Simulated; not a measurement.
Program: an electronic-structure code.

Input file:

```yaml
crystal:
  periodic: [false, false, false]
  atoms:
    - { symbol: W, position_ang: [0.045929, 0.045929, -0.045987] }
    - { symbol: F, position_ang: [0.00114, 0.00114, 1.836436] }
    - { symbol: Cl, position_ang: [2.352726, -0.012217, 0.012211] }
    - { symbol: Cl, position_ang: [-0.012217, 2.352726, 0.012211] }
    - { symbol: F, position_ang: [-1.836487, 0.001076, -0.001082] }
    - { symbol: F, position_ang: [0.001076, -1.836487, -0.001082] }
    - { symbol: Cl, position_ang: [-0.012167, -0.012167, -2.352707] }
basis:
  gaussian: { orbitals: def2-SVP }
hamiltonian:
  xc: revpbe
md:
  timestep: 2.0
  n_steps: 25
  ensemble: nvt_langevin
  initial_velocities: maxwell_boltzmann
  seed: 180706
```

Run as:

```bash
$ dft run input.yaml --threads 2 --pin off --max-ram 3072MiB --backend cpu --events-out ev --progress --plain --runs-dir out
```

Task: What happens when this is run?

Result: The input was rejected before any iteration.

```
Error: invalid value for `md.temperature`: is required — the nvt_* ensembles, npt_langevin and the maxwell_boltzmann velocity draw need a target temperature in K
```

Cost: the revPBE/def2-SVP dynamics run behind this (7 atoms in its input) lasted 0.02 s of wall time on 2 threads of Intel Xeon 6975P-C (Granite Rapids). The host was shared, so the time is rough. The program was a development build.
